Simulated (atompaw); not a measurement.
**Pseudopotential generation for Bk: PAW (atompaw), PBE, non-relativistic.**

```
Element                 : Bk (Z = 97)
Generator               : atompaw 4.2.0.5
Type                    : PAW
Functional              : PBE
Relativity              : non-relativistic
Frozen core             : [Xe] 4f14 5d10
Valence charge          : 19
Reference configuration : 5f9 6s2 6p6 6d0.5 7s1.5 7p0
Partial waves           : 6s (bound): rc 2.05 bohr; 7s (bound): rc 3.00 bohr; 6p (bound): rc 2.75 bohr; 7p (bound, empty): rc 3.00 bohr; 6d (bound): rc 3.00 bohr; 6d channel at 2.3 Ry: rc 3.00 bohr; 5f (bound): rc 1.65 bohr; 5f channel at -0.15 Ry: rc 1.65 bohr
Local potential         : troulliermartins scheme with l = 4 at 1 Ry, radius 3.00 bohr
Core correction         : smooth core density matched at 2.78 bohr
Augmentation charge     : sinc compensation charge, radius 2.25 bohr; PAW radius 3.00 bohr; waves and projectors: custom polynom vanderbiltortho
```

Poles of the logarithmic derivatives, all-electron (AE) and pseudo (PS). s: poles at -2.6, 3.2 (AE) and -2.6, 2.6 (PS) Ry. p: poles at -1.3, 4.3 (AE) and -1.3, 3.7 (PS) Ry. d: poles at 0.8 (AE) and 0.8 (PS) Ry. f: poles at -0.7, 3.6 (AE) and -0.7, 3.7 (PS) Ry. Test radius 3.01 bohr.

* Cutoffs needed: 80 Ry and 120 Ry (the cutoffs (Ry, on a coarse ladder) from which the occupation-weighted sum of valence levels, in a spherical-Bessel basis at the reference potential, stays within 10 and 1 mRy of its value at 400 Ry)
* Ghost test: no extra level below or beside the all-electron valence levels (s, p, d, f tested) (spherical-Bessel basis up to 400 Ry, 20 bohr box)
* Lowest eigenvalue of the overlap operator: 0.64 (s channel)
* Overlap eigenvalues printed by atompaw (projector basis): 0.443, 1.02, 2.49, 3.3, 23.4, 46.1, 263, 796
* Share of each valence orbital outside the PAW sphere: 6s 1 %, 7s 89 %, 6p 4 %, 7p 97 %, 6d 49 %, 5f 1 %

Timing: the atompaw run behind this took 1 s on one thread (processor not recorded).
